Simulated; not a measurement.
Values are calculated unless marked as measured or tabulated.
Xe3+, 51 electrons, occupied as [Kr] 4d8 5s2 5p3 6s2 (not the ground configuration). Code: a radial shooting solver on a logarithmic mesh with Libxc functionals. Model: Dirac Kohn-Sham, BLYP, spin-unpolarised, spherical densities, point nucleus; open shells are shared between the two j in proportion to 2j + 1.

X-ray form factor f0, the Fourier transform of the density (f0(0) = 51):

sin(theta)/lambda (1/angstrom)  f0 (electrons)
0.05                                    50.015
0.1                                     47.593
0.15                                    44.717
0.2                                     41.946
0.25                                    39.352
0.3                                     36.885
0.4                                     32.378
0.5                                     28.597
0.6                                     25.472
0.8                                     20.765
1                                       17.628
1.25                                    14.832
1.5                                     12.443
2                                        8.556

The calculation behind this took 0.14 s of wall time on one thread of Arm Neoverse V2. The host was shared with other jobs, which can slow a run.
